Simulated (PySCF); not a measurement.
Computed with delta-SCF UKS SCAN, pcX-2 on the ionised atom, pcseg-1 elsewhere, spin-free X2C in PySCF 2.14.0. Geometries: GFN2-xTB; isolated species, one conformer each. Values against the vacuum level.

Question: Order these sites by rising C 1s binding energy.
A. C4 in `[NH2:1][C@@H:2]1[CH:3]=[C:4]([Cl:5])[CH2:6]1`
B. C1 in `[CH2:1]1[CH2:2][O:3][SiH2:4][O:5][CH2:6]1`
C. C4 in `[CH3:1][CH2:2][O:3][C:4](=[O:5])[SiH3:6]`
D. C3 in `[SiH3:1][CH:2]=[C:3]=[S:4]`

Answer: B (290.93 eV), A (291.85 eV), D (292.16 eV), C (293.93 eV).

From the lowest up, the atoms are bonded to: 2 C and 2 H (290.93); Cl, C (double bond) and C (291.85); S (double bond) and C (double bond) (292.16); O (double bond), O and Si (293.93).

Question: Order these sites by rising O 1s binding energy.
A. Oxygen in `C1CO[SiH2]OC1`
B. O3 in `[O:1]=[C:2]([OH:3])[CH2:4][CH2:5][SiH3:6]`
C. O5 in `[CH3:1][CH2:2][O:3][C:4](=[O:5])[SiH3:6]`

Answer: C (537.61 eV), A (538.00 eV), B (540.29 eV).

The highest is bonded to C and H, the lowest to C (double bond); the range is 2.68 eV.

Question: Order these sites by rising Si 1s binding energy.
A. Silicon in `[SiH2]1OCCCO1`
B. Silicon in `[SiH3]C=C=S`
C. Silicon in `O=C(O)CC[SiH3]`

Answer: C (1845.88 eV), B (1846.79 eV), A (1847.50 eV).

The highest is bonded to 2 O and 2 H, the lowest to C and 3 H; the range is 1.62 eV.

1 of these hole states is spin-contaminated (⟨S²⟩ 0.94, against 0.75; counted from 0.85) and less certain.

Timing: 5 timed runs behind this (inputs of 8 to 14 atoms) needed 31 s to 2.5 min of wall time each (median 72 s), on one thread of Arm Neoverse N1 (where recorded). Some hosts were shared with other jobs.
